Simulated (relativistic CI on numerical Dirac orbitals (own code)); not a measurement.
**Sensitivity of the levels of No⁴⁹⁺ to α and to the nuclear radius**

Calculated at this level of theory: Dirac-Coulomb-Breit CI, separate exchange-only KLI orbitals for each configuration, derivatives by finite differences, unscaled Slater integrals, QED left out (own radial code, finite nucleus).

Configuration list (outside the closed core [Kr] 4d10): 4f⁷.

With x = (α/α₀)² − 1 an excitation energy changes as ω = ω₀ + qx; K = 2q/ω₀ is the relative enhancement. Terms are leading LS components, so labels can repeat. The field-shift factor is F = δν/δ⟨r²⟩ for the transition from the lowest level.

Lowest level 4f⁷ ⁴D°7/2.

```
      Level  ω₀ (cm⁻¹)  q (cm⁻¹)     K  F (GHz/fm²)
 4f⁷ ⁸S°7/2     132462    176000  2.66         32.6
 4f⁷ ⁴D°5/2     191249    170300  1.78         34.1
 4f⁷ ⁴H°9/2     191251    162600   1.7           33
4f⁷ ⁴K°17/2     204379    156500  1.53         33.2
 4f⁷ ⁴D°7/2     224540    183700  1.64         37.6
4f⁷ ²H°11/2     225669    167600  1.49         35.4
4f⁷ ²I°13/2     232588    164100  1.41         35.2
 4f⁷ ⁶P°3/2     238713    194600  1.63         39.8
 4f⁷ ²G°9/2     246495    168600  1.37         36.2
4f⁷ ⁴K°15/2     255077    174900  1.37         37.9
4f⁷ ⁴H°11/2     277077    174000  1.26         38.4
 4f⁷ ⁴D°5/2     280262    188300  1.34         40.5
4f⁷ ⁴H°13/2     294363    171600  1.17         38.8
 4f⁷ ⁴F°7/2     299329    234900  1.57         48.5
 4f⁷ ⁴D°3/2     312207    200900  1.29         43.7
 4f⁷ ²F°7/2     312983    272300  1.74         54.9
 4f⁷ ⁴D°1/2     333271    198600  1.19         44.2
 4f⁷ ⁴G°9/2     336393    195800  1.16           44
 4f⁷ ⁶D°9/2     351999    330900  1.88         65.7
4f⁷ ⁶I°17/2     361287    336300  1.86         67.4
 4f⁷ ⁶P°5/2     369335    338200  1.83         67.3
4f⁷ ⁶I°11/2     371785    341500  1.84         68.2
 4f⁷ ⁶D°7/2     380080    352700  1.86         70.1
```

At this charge energies of transitions that change n are usually good to better than 1 %, and those within a shell (Δn = 0) to a few per cent.
